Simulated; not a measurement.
The gradient vanishes at this geometry of [Al(OH)2]+.

```xyz
5

Al     0.0000     0.0004     0.0001
O      1.3095     0.1927    -0.8956
H      1.7777     0.3141    -1.7196
O     -1.3098    -0.1901     0.8958
H     -1.7774    -0.3172     1.7193
```
Charge +1, spin multiplicity 1.

A frequency calculation with PBE0/def2-TZVP, unrestricted follows. What does it show?

Minimum. Harmonic wavenumbers (cm⁻¹): 59, 184, 221, 228, 236, 855 (the lowest ones). No other multiplicity that converged ends lower. At this point <S²> = 0.00.
